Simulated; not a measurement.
WS2(OMe)2 (C2H6O2S2W). Charge 0, multiplicity 1. Geometry PBE-D4/def2-SVP; atoms count from 1.

Cartesian coordinates in Å:
```
W -0.3958 0.2874 0.2702
S -2.5018 -0.1828 0.3743
S -0.0781 2.0944 1.4114
O 0.0888 0.5770 -1.5131
C -0.2383 1.3508 -2.6476
H -1.3037 1.2005 -2.9255
H 0.4068 1.0319 -3.4926
H -0.0637 2.4292 -2.4437
O 0.5987 -1.1054 1.0256
C 0.8233 -1.7821 2.2440
H 1.1435 -1.0670 3.0322
H 1.6235 -2.5354 2.0891
H -0.1031 -2.2986 2.5757
```

In the def2 sets W takes a core potential; there is no spin–orbit coupling.

Question: Estimate the Mulliken populations from the PBE0/def2-TZVP orbitals of the program.

Answer: 
```json
{"atom": "W1", "charge (e)": "1.06", "d electrons": "3.79"}
{"atom": "S2", "charge (e)": "-0.35", "d electrons": "–"}
{"atom": "S3", "charge (e)": "-0.35", "d electrons": "–"}
{"atom": "O4", "charge (e)": "-0.42", "d electrons": "–"}
{"atom": "C5", "charge (e)": "-0.18", "d electrons": "–"}
{"atom": "H6", "charge (e)": "0.14", "d electrons": "–"}
{"atom": "H7", "charge (e)": "0.14", "d electrons": "–"}
{"atom": "H8", "charge (e)": "0.14", "d electrons": "–"}
{"atom": "O9", "charge (e)": "-0.42", "d electrons": "–"}
{"atom": "C10", "charge (e)": "-0.18", "d electrons": "–"}
{"atom": "H11", "charge (e)": "0.14", "d electrons": "–"}
{"atom": "H12", "charge (e)": "0.14", "d electrons": "–"}
{"atom": "H13", "charge (e)": "0.14", "d electrons": "–"}
```
Mulliken values depend strongly on the basis.

Question: And the Mayer bond orders between heavy atoms (over 0.3)?

Answer: W1–S2 2.10 (2.16 Å); W1–S3 2.10 (2.16 Å); W1–O4 1.09 (1.87 Å); W1–O9 1.09 (1.87 Å); O4–C5 0.92 (1.41 Å); O9–C10 0.92 (1.41 Å).
